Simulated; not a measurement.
Mulliken charges of C$_{2}$H$_{5}$AlZn, SMILES `[CH3][Al]1[CH2][Zn]1` from ωB97M-V/def2-TZVPP (PBE0-D4/def2-TZVP geometry).

```json
{"atom": "C1", "x (Å)": "-0.385", "y (Å)": "1.472", "z (Å)": "-0.937", "charge (e)": "-0.473"}
{"atom": "Al2", "x (Å)": "0.495", "y (Å)": "-0.106", "z (Å)": "-0.202", "charge (e)": "0.338"}
{"atom": "C3", "x (Å)": "0.311", "y (Å)": "-1.289", "z (Å)": "1.266", "charge (e)": "-0.422"}
{"atom": "Zn4", "x (Å)": "0.235", "y (Å)": "-2.535", "z (Å)": "-0.567", "charge (e)": "0.006"}
{"atom": "H5", "x (Å)": "0.269", "y (Å)": "2.036", "z (Å)": "-1.605", "charge (e)": "0.108"}
{"atom": "H6", "x (Å)": "-0.707", "y (Å)": "2.138", "z (Å)": "-0.130", "charge (e)": "0.114"}
{"atom": "H7", "x (Å)": "-1.270", "y (Å)": "1.176", "z (Å)": "-1.510", "charge (e)": "0.115"}
{"atom": "H8", "x (Å)": "1.204", "y (Å)": "-1.899", "z (Å)": "1.472", "charge (e)": "0.142"}
{"atom": "H9", "x (Å)": "-0.151", "y (Å)": "-0.993", "z (Å)": "2.215", "charge (e)": "0.071"}
```

Question: By hand: the dipole of these point charges (1 e Å = 4.8032 D).

Answer: Σ q r = (0.182, 0.055, -0.158) e Å, of length 0.247 e Å = 1.19 D.

Question: How does the dipole of the full density compare? (Estimate.)

Answer: The calculation gave: (-0.052, 0.128, -0.015) e Å, 0.67 D; the point charges give 1.78 times that, at 90° from its direction.

Point charges leave out the atoms' own dipoles, such as those of lone pairs, and Mulliken's split depends on the basis, so the two needn't agree.

Wall-clock times of runs on this molecule (9 atoms): PBE0-D4/def2-TZVPP single point, 3 s; B97M-V/def2-TZVPP single point, 9.5 s; wB97M-V/def2-TZVPP single point, 13 s; PBE0-D4/def2-TZVP relaxation, 50 s; PBE0-D4/def2-TZVP vibrational analysis, 1.8 min. They ran on 4 threads of Arm Neoverse V1. The hosts were shared with other jobs. The program was a development build.
